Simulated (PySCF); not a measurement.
Constitutional and geometric isomers with formula CH3B3. Isolated molecules, 0 K electronic values unless said otherwise. One relaxed conformer stands for each flexible species; it need not be the lowest. Strings in code marks are SMILES.

The T1 excitation (TDA) from two functionals at the same geometries (PBE0-D3(BJ)/def2-TZVP), both in PySCF: PBE-D3(BJ)/def2-TZVP and ωB97X-D3(BJ)/def2-TZVP. Excitations are Tamm–Dancoff values on a coarser integration grid. The basis has no diffuse functions, so Rydberg states are missing or too high.

```
species      ωB97X-D3(BJ)/def2-TZVP (eV)
-----------  ---------------------------
`B1B2BC12`                          3.99
`B1B2CB21`                          0.22
`B=BB=C`                            1.63
`B1(B=C1)B`                         2.33
`BC1=BB1`                           2.63
`CB1B=B1`                           0.74
```

### Question
What does PBE-D3(BJ)/def2-TZVP give for each?

### Answer

- `B1B2BC12`: 3.43
- `B1B2CB21`: 0.27
- `B=BB=C`: 0.98
- `B1(B=C1)B`: 2.04
- `BC1=BB1`: 2.45
- `CB1B=B1`: 0.93
Over these rows, drawn at random from the members with no instability flagged (it was tested for open shells, ions and some series alone), PBE minus ωB97X-D3(BJ): mean -0.24 eV, from -0.65 eV to +0.18 eV.
